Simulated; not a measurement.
A set of 12 reactions (group exchange), with CCSD(T)/CBS values in kJ/mol:

```json
{"reaction": "`BC(O)(F)Cl` + `CC[SiH3]` → `BCC[SiH3]` + `OC(F)Cl`", "ΔE": "-27.6"}
{"reaction": "`CC(=O)CC(C)=O` + `C1=CCC=C1` → `CC1C=CC=C1` + `CC(=O)CC=O`", "ΔE": "32.8"}
{"reaction": "`C=C[SiH](F)N[SiH2]F` + CH₄ → `C[SiH](F)N[SiH2]F` + `C=C`", "ΔE": "6.3"}
{"reaction": "`BO[SiH2][GeH2][F]` + `[CH3][GeH3]` → `[BH2][GeH2][CH3]` + `O[SiH2][GeH2][F]`", "ΔE": "148.2"}
{"reaction": "`C[NH][GeH2][Cl]` + `C=C(F)[SiH3]` → `C[NH][GeH2][SiH3]` + `C=C(F)Cl`", "ΔE": "135.2"}
{"reaction": "`C[SiH](O)Cl` + `CO[SiH](Cl)I` → `CO[Si@H](Cl)[Si@H](O)Cl` + `CI`", "ΔE": "150.0"}
{"reaction": "`CCBO` + `OB[SiH3]` → `CCBB[SiH3]` + `OO`", "ΔE": "618.6"}
{"reaction": "`[CH3][GeH3]` + `N#CC=O` → `[CH3][GeH2][C]#N` + `C=O`", "ΔE": "-58.9"}
{"reaction": "`CO[CH2][AlH][SiH3]` + `CCl` → `[SiH3][AlH][CH2]CCl` + CH₃OH", "ΔE": "-64.0"}
{"reaction": "`C[SiH2]BO[SiH3]` + `[CH3][GeH3]` → `C[SiH2][GeH2][CH3]` + `BO[SiH3]`", "ΔE": "-41.8"}
{"reaction": "`B[Si](Cl)(Cl)Cl` + `[F][GeH3]` → `[BH2][GeH2][F]` + `Cl[SiH](Cl)Cl`", "ΔE": "-8.6"}
{"reaction": "`[NH2][GeH2][Si](N)(O)O` + `OCO` → `[NH2][GeH2][CH2]O` + `N[Si](O)(O)O`", "ΔE": "-149.7"}
```

Isolated molecules relaxed with PBE0-D4/def2-TZVP; ΔE leaves out vibrations. CCSD(T)/CBS adds triple-zeta CCSD(T) − MP2 to the extrapolated MP2 energy (def2 sets, frozen cores). This one scheme is used for every species. Functionals use def2-TZVPP. B3LYP here is the variant with VWN-RPA as its local correlation; programs differ in this. Elements past krypton have def2 core potentials. For Ge, I outer-core shells are correlated without core-valence functions, which leaves a few kJ/mol of doubt a bond. Scalar relativity is left out up to krypton. Each species was taken in one conformer, which may not be the lowest. Close contacts that the SMILES don't draw, and that count in the energies: O···B 1.81 Å in `BC(O)(F)Cl`.

(1) Give the mean, mean absolute and largest difference (level minus CCSD(T)/CBS, kJ/mol) for: PBE-D4, PBE0-D4, B3LYP-D4, ωB97M-V, B3LYP, HF/def2-TZVPP, SCS-MP2/def2-TZVPP, CCSD/def2-TZVPP, CCSD(T)/def2-TZVPP, HF/def2-QZVPP, MP2/def2-QZVPP, SCS-MP2/def2-QZVPP, HF/CBS(def2), MP2/CBS(def2). (Estimate.)

The largest T1 diagnostic in the set is 0.016, for `N#CC=O` (customary mark 0.02).

CCSD(T)/CBS is a level of theory with its own doubt, and the functionals carry their triple-zeta basis error, so these figures describe this set and don't rank the functionals.

Answers

(1) Computed: 
| level | mean | mean absolute | largest |
| --- | --- | --- | --- |
| PBE-D4 | -0.2 | 13.2 | -38.5 |
| PBE0-D4 | 0.5 | 7.3 | -20.2 |
| B3LYP-D4 | 2.0 | 6.7 | -15.2 |
| ωB97M-V | 2.4 | 3.3 | 6.4 |
| B3LYP | 1.8 | 5.9 | -11.0 |
| HF/def2-TZVPP | 4.3 | 10.3 | 26.1 |
| SCS-MP2/def2-TZVPP | 2.1 | 3.6 | 12.5 |
| CCSD/def2-TZVPP | 0.5 | 2.0 | 5.0 |
| CCSD(T)/def2-TZVPP | 0.5 | 2.1 | 4.4 |
| HF/def2-QZVPP | 4.7 | 10.9 | 27.1 |
| MP2/def2-QZVPP | 2.4 | 5.8 | 24.6 |
| SCS-MP2/def2-QZVPP | 2.0 | 4.2 | 14.6 |
| HF/CBS(def2) | 4.7 | 11.0 | 27.3 |
| MP2/CBS(def2) | 2.1 | 5.9 | 24.4 |

Wall times of runs on species here (4 to 15 atoms): PBE-D4/def2-TZVPP single point (46 runs), 0.3 to 8 s each on 2 to 8 threads, plus one NVIDIA H100 GPU for 5 of the runs; B3LYP-D4/def2-TZVPP single point (46 runs), 0.4 to 17 s each on 2 to 8 threads, plus one NVIDIA H100 GPU for 5 of the runs; CCSD(T)/def2-QZVPP single point (9 runs), 3.1 to 87 s each on 2 to 4 threads, plus one NVIDIA H100 GPU for 3 of the runs; wB97M-V/def2-TZVPP single point (46 runs), 0.9 to 26 s each on 2 to 8 threads, plus one NVIDIA H100 GPU for 5 of the runs; PBE0-D4/def2-TZVP relaxation (46 runs), 0.85 s to 3.1 min each on 2 to 8 threads, plus one NVIDIA H100 GPU for 5 of the runs; PBE0-D4/def2-TZVP vibrational analysis (32 runs), 1.7 s to 8.7 min each on 2 to 8 threads, plus one NVIDIA H100 GPU for one of the runs. They ran on various AMD EPYC, Arm Neoverse and Intel Xeon processors (where recorded). Some hosts and some GPUs were shared, and the program was a development build.
